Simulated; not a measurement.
`CC(C)OB(N)F` → `NBF` + acetone  (β-hydride elimination)

Calculated with an electronic-structure code (gas phase, PBE0-D4/def2-TZVP geometries, no zero-point term in ΔE). CBS: MP2 limit from def2 TZ/QZ plus the TZ coupled-cluster correction, frozen cores. This one scheme is used for every species. Each species was taken in one conformer, which may not be the lowest.

`CC(C)OB(N)F`:

Z-matrix (Å, degrees):
```
C
C 1 1.515
H 1 1.092 2 110.8
H 1 1.093 2 110.2 3 120.2
H 1 1.093 2 110.6 3 -119.9
C 2 1.512 1 112.5 3 179.5
O 2 1.426 1 109.7 3 -61.0
H 2 1.096 1 109.0 3 58.1
H 6 1.093 2 110.3 1 59.6
H 6 1.091 2 110.7 1 179.4
H 6 1.092 2 110.5 1 -60.4
B 7 1.358 2 121.8 1 85.4
N 12 1.401 7 120.7 2 -178.2
F 12 1.347 7 120.6 2 2.1
H 13 1.003 12 122.4 7 -179.3
H 13 1.003 12 122.2 7 0.1
```

`NBF`:

```xyz
6

N     0.517   -0.509    0.059
B    -0.502    0.429   -0.049
F    -0.189    1.717   -0.221
H     0.337   -1.488    0.189
H     1.493   -0.264    0.013
H    -1.655    0.115    0.009
```

`CC(C)=O`:

Z-matrix (Å, degrees):
```
C
C 1 1.506
H 1 1.093 2 110.6
H 1 1.094 2 109.7 3 117.5
H 1 1.088 2 110.1 3 -121.9
C 2 1.506 1 116.4 3 -53.2
O 2 1.206 1 121.8 3 126.8
H 6 1.093 2 110.6 1 -53.3
H 6 1.094 2 109.7 1 64.2
H 6 1.088 2 110.1 1 -175.2
```

```json
{"species": "`CC(C)OB(N)F`", "CCSD/CBS(def2) energy (Eh)": "-374.15991"}
{"species": "`NBF`", "CCSD/CBS(def2) energy (Eh)": "-181.17890"}
{"species": "`CC(C)=O`", "CCSD/CBS(def2) energy (Eh)": "-192.90891"}
```

Q: Work out ΔE.

A: ΔE = (-181.17890) + (-192.90891) − (-374.15991) = 0.07210 Eh = +1.96 eV. CCSD(T)/CBS gives +1.95 eV.

Largest T1 diagnostic among the species: 0.013.

From r2SCAN to r2SCAN0 (25 % exact exchange), in def2-TZVPP and without D4, ΔE moves by +0.12 eV. The D4 term adds +0.16 eV with B3LYP and +0.09 eV with PBE0; it sums over pairs of atoms, weighted by their polarisabilities, and B3LYP, whose exchange is more repulsive, gets the larger term. Leaving LDA and LC-ωPBE aside and taking each functional with its dispersion term where it has one, the values, not all of them listed here, spread over 0.42 eV, from BLYP-D4 to r2SCAN0-D4. LDA lies +0.59 eV from PBE without D4.

B3LYP here is the variant with VWN-RPA as its local correlation; programs differ in this.

Wall-clock times of runs on species here (6 to 16 atoms): PBE0-D4/def2-TZVPP single point (3 runs), 0.45 to 3.1 s each on 2 threads, plus one NVIDIA H100 GPU for one of the runs; r2SCAN0-D4/def2-TZVPP single point (3 runs), 0.75 to 6 s each on 2 threads, plus one NVIDIA H100 GPU for one of the runs; CCSD(T)/def2-TZVPP single point (3 runs), 3.1 s to 1.9 min each on 2 threads, plus one NVIDIA H100 GPU for one of the runs; PBE0-D4/def2-TZVP vibrational analysis (3 runs), 11 s to 2.3 min each on 2 threads, plus one NVIDIA H100 GPU for one of the runs. The processor was AMD EPYC 7R13 (where recorded). Some hosts and some GPUs were shared, so the times are rough. The program was a development build.
